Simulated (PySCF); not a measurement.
NMR parameters of Ti(NEt2)2Cl2

Ti(NEt2)2Cl2, C8H20Cl2N2Ti, point group C1.

Bonds: Ti1-N2, Ti1-N17, Ti1-Cl32, Ti1-Cl33, N2-C3, N2-C5, C3-C4, C5-C6, N17-C18, N17-C20, C18-C19, C20-C21. C3 carries H7, H8; C4 carries H9, H10, H11; C5 carries H12, H13; C6 carries H14, H15, H16; C18 carries H22, H23; C19 carries H24, H25, H26; C20 carries H27, H28; C21 carries H29, H30, H31.

GIAO calculations in PySCF 2.14 on the PBE0-D3(BJ)/def2-SVP structure: isolated species, non-relativistic, equivalent atoms averaged; basis pcSseg-1 (pcSseg-2 on Ti).

Question: Give the isotropic shieldings (ppm) with B3LYP, PBE, PBE0.

Answer: 
```
                                         atoms                          environment   B3LYP    PBE   PBE0
                                           Ti1               Ti bonded to 2 Cl, 2 N    -884   -908   -824
                                     Cl32/Cl33                chlorine bonded to Ti     409    388    444
                                        N2/N17           nitrogen bonded to 2 C, Ti  -100.3  -71.2  -88.9
                                 C3/C5/C18/C20           carbon bonded to C, N, 2 H   129.3  129.2  135.8
                                 C4/C6/C19/C21              carbon bonded to C, 3 H   163.6  164.9  169.0
                 H7/H8/H12/H13/H22/H23/H27/H28  hydrogen on a carbon bonded to C, N   27.73  27.47  27.64
H9/H10/H11/H14/H15/H16/H24/H25/H26/H29/H30/H31     hydrogen on a carbon bonded to C   30.16  29.98  30.06
                            HOMO–LUMO gap (eV)                                    –    4.19   2.38   4.65
```

Question: And the chemical shifts, against references computed in the same way?

Answer: 
```
                                         atoms  nucleus, reference  B3LYP    PBE   PBE0
                                           Ti1    $^{49}$Ti, TiCl4   -118    -79   -117
                                     Cl32/Cl33      $^{35}$Cl, HCl    522    546    499
                                        N2/N17       $^{15}$N, NH3  363.8  336.2  354.6
                                 C3/C5/C18/C20       $^{13}$C, TMS   49.9   50.8   48.6
                                 C4/C6/C19/C21       $^{13}$C, TMS   15.6   15.1   15.5
                 H7/H8/H12/H13/H22/H23/H27/H28        $^{1}$H, TMS   3.66   3.73   3.63
H9/H10/H11/H14/H15/H16/H24/H25/H26/H29/H30/H31        $^{1}$H, TMS   1.23   1.22   1.21
```

Question: Which part of the shielding of Ti1 depends on the functional?

Answer: Diamagnetic: B3LYP 1616, PBE 1617, PBE0 1615 ppm; paramagnetic: B3LYP -2499, PBE -2526, PBE0 -2438 ppm. The diamagnetic part, set mainly by inner electrons, hardly moves; the paramagnetic part goes with low-lying magnetically allowed excitations and carries the spread.

The averaged H atoms aren't alike in the static structure (σ from 27 to 29 ppm); the average presumes fast exchange among these sites. Experimental scales use liquid or dissolved standards, which lie at an offset from isolated NH3 (liquid NH3: subtract about 20 ppm). Unscaled 15N shifts of sp2 nitrogen often come out too high even then, by a few to some tens of ppm.

Wall time of the runs with 33 atoms in the input: B3LYP/pcSseg-1 Ti:pcSseg-2 NMR shielding, 77 s; PBE0/pcSseg-1 Ti:pcSseg-2 NMR shielding, 1.7 min; PBE/pcSseg-1 Ti:pcSseg-2 NMR shielding, 1.8 min. They ran on 2 threads of AMD EPYC 9R45. This isn't a like-for-like benchmark. The hosts were shared with other jobs.
